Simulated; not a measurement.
Og, 118 electrons, occupied as [Rn] 5f14 6d9.5 7s2 7p6 6f0.5 (fractional occupations, a model configuration). Method: scalar-relativistic Kohn-Sham, LDA (Slater exchange, Perdew-Wang correlation), spin-unpolarised, spherical densities, finite nucleus; Fermi nuclear charge, rms radius 6.14 fm (estimated from 0.836 A^(1/3) + 0.57 fm); computed with a radial shooting solver on a logarithmic mesh with Libxc functionals.

Normalised radial functions P(r) = r R(r), r in bohr:

r               5f       6d       7p
0.0004264   0.0000   0.0000   0.0009
0.0006361   0.0000   0.0000   0.0016
0.0009489   0.0000   0.0000   0.0029
0.001416    0.0000   0.0001   0.0051
0.002112    0.0000   0.0003   0.0092
0.00315     0.0000   0.0009   0.0161
0.0047      0.0001   0.0025   0.0277
0.007011    0.0002   0.0067   0.0454
0.01046     0.0010   0.0174   0.0691
0.0156      0.0041   0.0428   0.0920
0.02328     0.0152   0.0963   0.0945
0.03473     0.0523   0.1866   0.0455
0.05181     0.1574   0.2801  -0.0602
0.07729     0.3903   0.2494  -0.1306
0.1153      0.7236  -0.0443  -0.0152
0.172       0.8284  -0.3775   0.1708
0.2566      0.1929  -0.1288   0.0180
0.3828     -0.9634   0.5037  -0.2439
0.5711     -1.4396   0.2467   0.0733
0.852      -0.8894  -0.7402   0.3615
1.271      -0.2575  -1.0099  -0.1320
1.896      -0.0313  -0.5239  -0.6805
2.829      -0.0012  -0.1253  -0.6274
4.22       0.0000  -0.0122  -0.2764
6.295      0.0000  -0.0003  -0.0557
9.391      0.0000  0.0000  -0.0040
14.01      0.0000  0.0000  -0.0001
20.9        0.0000  0.0000  0.0000
31.18       0.0000   0.0000  0.0000
46.52       0.0000   0.0000  0.0000
69.39       0.0000   0.0000   0.0000
103.5       0.0000   0.0000   0.0000

5f: eigenvalue -161.17 eV, 1 radial node at r = 0.275 bohr, <r> = 0.611 bohr, 90 % of the charge inside 0.908 bohr. 6d: eigenvalue -41.708 eV, 3 radial nodes at r = 0.110, 0.277, 0.633 bohr, <r> = 1.29 bohr, 90 % of the charge inside 1.87 bohr. 7p: eigenvalue -10.987 eV, 5 radial nodes at r = 0.0420, 0.119, 0.262, 0.539, 1.18 bohr, <r> = 2.57 bohr, 90 % of the charge inside 3.76 bohr.

Time and hardware: the run behind this needed 0.27 s of wall time on one thread (processor not recorded).
